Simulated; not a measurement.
`C[C@H](F)[Si@H](F)Cl` + NH₃ → `CC(N)F` + `F[SiH2]Cl`  (substitution at a C–Si bond)

Calculated with an electronic-structure code (gas phase, PBE0-D4/def2-TZVP geometries, no zero-point term in ΔE). CBS: MP2 limit from def2 TZ/QZ plus the TZ coupled-cluster correction, frozen cores. This one scheme is used for every species. Functionals use def2-TZVPP. B3LYP here is the variant with VWN-RPA as its local correlation; programs differ in this. Each species was taken in one conformer, which may not be the lowest.

```csv
level,ΔE (kJ/mol)
ωB97X-V,4.6
B3LYP,1.8
HF/def2-TZVPP,-8.0
MP2/def2-TZVPP,7.1
SCS-MP2/def2-TZVPP,4.0
CCSD/def2-TZVPP,4.9
CCSD(T)/def2-TZVPP,6.3
HF/def2-QZVPP,-8.0
```

(1) What does CCSD(T)/CBS give? (Best estimate.)

Largest T1 diagnostic among the species: 0.011.

Answers

(1) The program gave: +9.7 kJ/mol. The listed levels differ from it by -5.1, -7.9, -17.7, -2.6, -5.7, -4.8, -3.4, -17.7 kJ/mol.

In def2-TZVPP, CCSD(T) changes the Hartree–Fock value by +14.3 kJ/mol (the triples alone add +1.4 kJ/mol) and MP2 changes it by +15.1 kJ/mol. The D4 term adds +7.3 kJ/mol with B3LYP and +4.3 kJ/mol with PBE0; it sums over pairs of atoms, weighted by their polarisabilities, and B3LYP, whose exchange is more repulsive, gets the larger term.

CCSD(T)/CBS has its own doubt, a few kJ/mol and more with outer-core shells, so smaller differences from it don't rank the levels.

Wall-clock times of runs on species here (4 to 11 atoms): PBE0-D4/def2-TZVPP single point (4 runs), 0.46 to 3.5 s each; CCSD(T)/def2-TZVPP single point (4 runs), 1.6 s to 4.9 min each. They ran on 2 to 4 threads of AMD EPYC 7R13 or Arm Neoverse V2. The hosts were shared, and the program was a development build.
